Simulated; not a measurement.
A set of 12 reactions (redistribution), with CCSD(T)/CBS values in kJ/mol:

| reaction | ΔE |
| --- | --- |
| `[NH2][Cd][SH]` + `[OH][Hf]([F])([F])[SH]` → `[NH2][Cd][OH]` + `[F][Hf]([F])([SH])[SH]` | 130.0 |
| `FC1([SeH])C[SiH2]1` + `O[SiH](F)[SiH3]` → `O[SiH]([SiH3])[SeH]` + `FC1(F)C[SiH2]1` | 109.4 |
| `OBN[SiH3]` + `C[CH2][Cd][OH]` → `CCBN[SiH3]` + `[OH][Cd][OH]` | 99.5 |
| `CC(=O)OBCl` + `C[CH](O)[SnH3]` → `CB(Cl)OC(C)=O` + `O[CH2][SnH3]` | -38.6 |
| `C[Si@@H](O)O[Si@H](O)Cl` + `[OH][GeH2][CH2][SiH](O)Cl` → `O[Si@H](Cl)C[Si@H](O)Cl` + `C[SiH](O)[O][GeH2][OH]` | 68.5 |
| `B[O][AlH][BH2]` + `C=CO[SiH2]C` → `[BH2][AlH][O][SiH2]C` + `BOC=C` | -21.8 |
| `[NH2][In]([NH2])[OH]` + `[CH3][Al]([F])[F]` → `[CH3][In]([NH2])[OH]` + `[NH2][Al]([F])[F]` | -67.7 |
| `COBC=O` + `[CH3][Al]([NH2])[NH2]` → `CBC=O` + `C[O][Al]([NH2])[NH2]` | 19.9 |
| `N#C[Si](Cl)(Cl)C#N` + `[CH3][AlH][OH]` → `C[Si](Cl)(Cl)C#N` + `N#[C][AlH][OH]` | -72.3 |
| `[CH3][Al]([CH3])[TeH]` + `BCC=O` → `B[CH2][Al]([CH3])[CH3]` + `O=C[TeH]` | 88.4 |
| `FB(F)C1CC1` + `[NH2][AlH][BH]F` → `FBB(F)F` + `[NH2][AlH][CH]1CC1` | 19.2 |
| `C[O][Zr]([NH2])([F])[I]` + `[NH2][Al]([NH2])[Cl]` → `[NH2][Zr]([F])([Cl])[I]` + `C[O][Al]([NH2])[NH2]` | 28.7 |

Computed with an electronic-structure code on PBE0-D4/def2-TZVP structures; ΔE is electronic, products minus reactants. CCSD(T)/CBS is the MP2 limit (def2-TZVPP, def2-QZVPP) plus CCSD(T) − MP2 in def2-TZVPP, frozen cores. Functionals use def2-TZVPP. B3LYP here is the variant with VWN-RPA as its local correlation; programs differ in this. def2 core potentials past Kr. For Cd, Ge, Hf, I, In, Se, Sn, Te, Zr outer-core shells are correlated without core-valence functions, which leaves a few kJ/mol of doubt a bond. Scalar relativity is left out up to krypton. One conformer a species, not always the lowest.

Question: Give the mean, mean absolute and largest difference (level minus CCSD(T)/CBS, kJ/mol) for: PBE-D4, r2SCAN-D4, B3LYP-D4, ωB97X-V, B2PLYP, PBE0, B3LYP, HF/def2-TZVPP, MP2/def2-TZVPP, SCS-MP2/def2-TZVPP, HF/def2-QZVPP, MP2/def2-QZVPP, SCS-MP2/def2-QZVPP, CCSD/CBS(def2). (Estimate.)

Answer: Computed: 
```csv
level,mean,mean absolute,largest
PBE-D4,-3.9,8.1,-23.5
r2SCAN-D4,-3.8,5.8,-16.3
B3LYP-D4,-2.2,4.0,-12.7
ωB97X-V,-1.0,3.2,-10.9
B2PLYP,-0.9,2.1,-6.7
PBE0,-1.6,4.1,-20.3
B3LYP,-1.8,3.4,-11.3
HF/def2-TZVPP,2.0,9.1,38.4
MP2/def2-TZVPP,1.3,3.7,13.8
SCS-MP2/def2-TZVPP,0.9,3.4,8.4
HF/def2-QZVPP,1.3,8.9,36.9
MP2/def2-QZVPP,1.0,3.1,10.7
SCS-MP2/def2-QZVPP,0.7,2.9,10.0
CCSD/CBS(def2),0.5,2.1,8.0
```

The largest T1 diagnostic in the set is 0.017, for `[OH][Cd][OH]` (customary mark 0.02).

CCSD(T)/CBS is a level of theory with its own doubt, and the functionals carry their triple-zeta basis error, so these figures describe this set and don't rank the functionals.

Wall-clock times of runs on species here (5 to 15 atoms): PBE-D4/def2-TZVPP single point (47 runs), 0.5 to 25 s each on 2 to 4 threads, plus one NVIDIA H100 GPU for 6 of the runs; r2SCAN-D4/def2-TZVPP single point (47 runs), 0.9 to 28 s each on 2 to 4 threads, plus one NVIDIA H100 GPU for 6 of the runs; MP2/def2-QZVPP single point (46 runs), 1.9 to 57 s each on 2 to 4 threads, plus one NVIDIA H100 GPU for 8 of the runs; PBE0-D4/def2-TZVP vibrational analysis (35 runs), 11 s to 7.2 min each on 2 to 4 threads, plus one NVIDIA H100 GPU for 2 of the runs. They ran on various AMD EPYC, Arm Neoverse and Intel Xeon processors (where recorded). Some hosts and some GPUs were shared with other jobs. The program was a development build.
